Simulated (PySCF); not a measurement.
Family: O-capped tin trimers [(RSn)3O(OH)3(HCO2)3]+. Isolated molecules, 0 K electronic values unless said otherwise. Each species was relaxed from one start; no search for lower structures was made at this level. In the def2 sets, heavy atoms carry core potentials.

Computed with PBE-D3(BJ)/def2-SVP // PBE0-D3(BJ)/def2-SVP (PySCF). Delta-SCF ions had no search for a lower state. 

| species | S1 oscillator strength | vertical electron affinity (Delta-SCF) (eV) | LUMO (eV) |
|---|---|---|---|
| R = CH3 | ___ | 3.19 | -5.11 |
| R = i-C3H7 ([(i-C3H7Sn)3O(OH)3(HCO2)3]+) | 0.020 | 3.21 | -5.01 |
| R = CF3 | 0.001 | ___ | -6.03 |
| R = CF3CH2 | ___ | 3.56 | -5.48 |

Question: What belongs in the gaps?

Answer: 
- R = CH3, S1 oscillator strength: 0.010
- R = CF3, vertical electron affinity (Delta-SCF) (eV): 4.05
- R = CF3CH2, S1 oscillator strength: 0.022
